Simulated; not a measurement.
Results of a calculation; reference values are marked as such.
Species: Og+. Configuration: [Rn] 5f14 6d(3/2: 4, 5/2: 5) 7s2 7p6 (not the ground configuration). Level of theory: Dirac Kohn-Sham, PBE, spin-unpolarised, spherical densities, point nucleus (a radial shooting solver on a logarithmic mesh with Libxc functionals).

Normalised radial functions P(r) = r R(r) (large component), r in bohr:

| r | 6d5/2 |
|---|---|
| 0.0008021 | 0.0000 |
| 0.001096 | 0.0000 |
| 0.001497 | 0.0001 |
| 0.002062 | 0.0002 |
| 0.002816 | 0.0004 |
| 0.003848 | 0.0010 |
| 0.005299 | 0.0024 |
| 0.007239 | 0.0055 |
| 0.00989 | 0.0123 |
| 0.01362 | 0.0266 |
| 0.01861 | 0.0539 |
| 0.02542 | 0.1013 |
| 0.035 | 0.1739 |
| 0.04782 | 0.2523 |
| 0.06533 | 0.2853 |
| 0.08997 | 0.1839 |
| 0.1229 | -0.0807 |
| 0.1679 | -0.3489 |
| 0.2312 | -0.2862 |
| 0.3159 | 0.1874 |
| 0.4316 | 0.5501 |
| 0.5944 | 0.2057 |
| 0.812 | -0.5733 |
| 1.109 | -1.0196 |
| 1.528 | -0.8451 |
| 2.087 | -0.4267 |
| 2.851 | -0.1342 |
| 3.926 | -0.0231 |
| 5.364 | -0.0020 |
| 7.328 | -0.0001 |

6d5/2: eigenvalue -43.911 eV, 3 radial nodes at r = 0.113, 0.284, 0.648 bohr, <r> = 1.32 bohr, 90 % of the charge inside 1.92 bohr.

The run behind this took 0.24 s (wall time) on one thread (processor not recorded).
